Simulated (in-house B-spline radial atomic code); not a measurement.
Inner-shell binding energies (edges) and X-ray emission energies of free atoms and ions, as differences of relaxed hole-state energies with first-order Breit, QED and recoil terms, without correlation or multiplet splittings, in NIST's listed ground configurations. For neutral atoms such line energies lie within some 1 to 5 eV of tabulated X-ray lines (up to 20 eV for the heaviest). Removing outer electrons raises all edges nearly alike, so lines move far less than edges. K = 1s, L1 = 2s, M5 = 3d5/2. A dash marks a subshell that is part filled or wasn't run, or a line left out. Computed with a B-spline radial code for spherical atoms: Dirac-Hartree-Fock, average of the configuration, finite nuclei.

```
 ion           configuration  K edge (eV)  L1 edge (eV)  M5 edge (eV)
  Ra                [Rn] 7s2       103917       19246.4       3115.54
Ra2+  [Xe] 4f14 5d10 6s2 6p6            ?             ?             ?
Ra3+  [Xe] 4f14 5d10 6s2 6p5            ?             ?             ?
Ra4+  [Xe] 4f14 5d10 6s2 6p4       103957       19286.2       3155.22
Ra5+  [Xe] 4f14 5d10 6s2 6p3       103971       19300.7       3169.58
Ra6+  [Xe] 4f14 5d10 6s2 6p2       103987       19315.9       3184.62
Ra7+  [Xe] 4f14 5d10 6s2 6p1       104003       19331.7       3200.31
```

Question: Fill in the row of Ra2+.

Answer: K edge (eV): 103930; L1 edge (eV): 19259.5; M5 edge (eV): 3128.72.

Question: Fill in the row of Ra3+.

Answer: K edge (eV): 103943; L1 edge (eV): 19272.5; M5 edge (eV): 3141.58.

Run times: 28 timed runs behind this took 0.96 to 3.2 s of wall time each (median 1.6 s), on one thread (processor not recorded).
